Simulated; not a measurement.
Question: These are the eigenvalues of the occupied orbitals of an atom or ion with whole-number occupations (eV). Calculated with a radial shooting solver on a logarithmic mesh with Libxc functionals: scalar-relativistic Kohn-Sham, Slater X-alpha with alpha = 0.69, spin-polarised, spherical densities, point nucleus.

1s up: -93255.49
1s down: -93255.44
2s up: -16842.21
2s down: -16842.19
2p up: -14370.15
2p down: -14370.11
3s up: -4093.846
3s down: -4093.815
3p up: -3390.289
3p down: -3390.254
3d up: -2694.652
3d down: -2694.622
4s up: -957.3591
4s down: -957.3084
4p up: -726.8504
4p down: -726.7946
4d up: -467.0186
4d down: -466.9567
4f up: -181.5212
4f down: -181.4534
5s up: -179.7831
5s down: -179.6399
5p up: -113.8907
5p down: -113.7117
5d up: -40.9937
5d down: -40.4854
6s up: -25.1394
6s down: -22.8598
6p up: -13.2844

Which element is it, and in what charge state? The configuration may be excited. Open shells, if any, are filled with parallel spins first.

Answer: Z = 84, polonium, charge +1: Po+ in [Hg] 6p3. The list shows which subshells hold electrons but not how many an open one holds; the 1s level, -3427.1 hartree, gives Z - s = 82.8 by -(Z - s)^2/2, which with screening and relativity narrows Z to a few neighbours, and the depths of the outer levels then fix element, charge and occupations together.

Cost: the calculation behind this needed 0.35 s on one thread (processor not recorded).
